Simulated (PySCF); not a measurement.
C$_{7}$H$_{15}$N$_{2}$ (SMILES C[CH]NC(C)=NC(C)C), doublet, geometry from GFN2-xTB; PBE0/STO-3G run with PySCF.

A correct input:

The PySCF input:
```python
from pyscf import gto, scf, dft

mol = gto.Mole()
mol.atom = '''
    C    -3.420056   -1.597763    0.176505
    C    -2.006349   -1.160448    0.154906
    N    -1.689458    0.157373    0.059383
    C    -0.426847    0.667147   -0.055032
    C    -0.357716    2.178691   -0.113803
    N     0.549685   -0.161215   -0.113423
    C     1.916861    0.263436   -0.214234
    C     2.547757    0.278647    1.183683
    C     2.650365   -0.734252   -1.112300
    H    -4.078469   -0.777320    0.461459
    H    -3.749026   -1.965708   -0.802994
    H    -3.558447   -2.415351    0.884502
    H    -1.187829   -1.848651    0.088333
    H    -2.457648    0.814580    0.091242
    H     0.304786    2.558323    0.662344
    H    -1.341135    2.623173    0.021313
    H     0.037196    2.498121   -1.078251
    H     2.017641    1.271740   -0.653033
    H     2.460331   -0.707771    1.631512
    H     3.598758    0.550886    1.121283
    H     2.036499    0.993352    1.825346
    H     3.703659   -0.474858   -1.188813
    H     2.555801   -1.733532   -0.697006
    H     2.212193   -0.732842   -2.107306
'''
mol.basis = 'sto-3g'
mol.charge = 0
mol.spin = 1
mol.verbose = 4
mol.build()

mf = dft.UKS(mol)
mf.xc = 'pbe0'
mf.kernel()
mf.analyze()
```

It converges to -380.05230 Eh.

Edit:
```diff
 mol.spin = 1
+mol.max_memory = 4
 mol.build()
```

Task: What happens when this is run?

Result: max_memory was typed in GB, but PySCF reads MB. The program accepts it and gives the same energy as the correct input, -380.05230 Eh, so here the slip does no harm.

Edit:
```diff
 mf.xc = 'pbe0'
+mf.grids.level = 0
 mf.kernel()
```

Task: What does the program do after this edit?

Result: grids.level = 0 is too coarse. The run ends without an error, but with the wrong result: -380.07838 Eh against -380.05230 Eh for the correct input (-16.37 kcal/mol). Signs: electrons on the grid 70.985 in place of 71.000.

Edit:
```diff
-mf = dft.UKS(mol)
+mf = dft.RKS(mol)
 mf.xc = 'pbe0'
```

Task: Predict the outcome of the edited job.

Result: A restricted method was typed for an open shell. The run ends without an error, but with the result of another method (restricted open-shell): -380.05049 Eh against -380.05230 Eh for the correct input (1.13 kcal/mol). Signs: <S^2> 0.75 in place of 0.76.

Edit:
```diff
 mol.atom = '''
-    C    -3.420056   -1.597763    0.176505
-    C    -2.006349   -1.160448    0.154906
-    N    -1.689458    0.157373    0.059383
-    C    -0.426847    0.667147   -0.055032
-    C    -0.357716    2.178691   -0.113803
-    N     0.549685   -0.161215   -0.113423
-    C     1.916861    0.263436   -0.214234
-    C     2.547757    0.278647    1.183683
-    C     2.650365   -0.734252   -1.112300
-    H    -4.078469   -0.777320    0.461459
-    H    -3.749026   -1.965708   -0.802994
-    H    -3.558447   -2.415351    0.884502
-    H    -1.187829   -1.848651    0.088333
-    H    -2.457648    0.814580    0.091242
-    H     0.304786    2.558323    0.662344
-    H    -1.341135    2.623173    0.021313
-    H     0.037196    2.498121   -1.078251
-    H     2.017641    1.271740   -0.653033
-    H     2.460331   -0.707771    1.631512
-    H     3.598758    0.550886    1.121283
-    H     2.036499    0.993352    1.825346
-    H     3.703659   -0.474858   -1.188813
-    H     2.555801   -1.733532   -0.697006
-    H     2.212193   -0.732842   -2.107306
+C    -3.42005593   -1.59776288    0.17650524
+C    -2.00634910   -1.16044827    0.15490569
+N    -1.68945754    0.15737295    0.05938301
+C    -0.42684669    0.66714745   -0.05503179
+C    -0.35771628    2.17869080   -0.11380270
+N     0.54968540   -0.16121517   -0.11342333
+C     1.91686145    0.26343604   -0.21423436
+C     2.54775746    0.27864727    1.18368317
+C     2.65036474   -0.73425151   -1.11230001
+H    -4.07846862   -0.77732044    0.46145898
+H    -3.74902579   -1.96570758   -0.80299394
+H    -3.55844674   -2.41535148    0.88450225
+H    -1.18782910   -1.84865105    0.08833311
+H    -2.45764824    0.81457998    0.09124210
+H     0.30478606    2.55832315    0.66234375
+H    -1.34113487    2.62317347    0.02131315
+H     0.03719562    2.49812053   -1.07825086
+H     2.01764096    1.27174004   -0.65303333
+H     2.46033121   -0.70777074    1.63151180
+H     3.59875837    0.55088648    1.12128289
+H     2.03649917    0.99335249    1.82534593
+H     3.70365877   -0.47485828   -1.18881258
+H     2.55580081   -1.73353202   -0.69700622
+H     2,21219313   -0.73284238   -2.10730593
 '''
```

Task: Predict the outcome of the edited job.

Result: A coordinate of atom 24 has a decimal comma. The run doesn't converge: `SCF not converged.`.
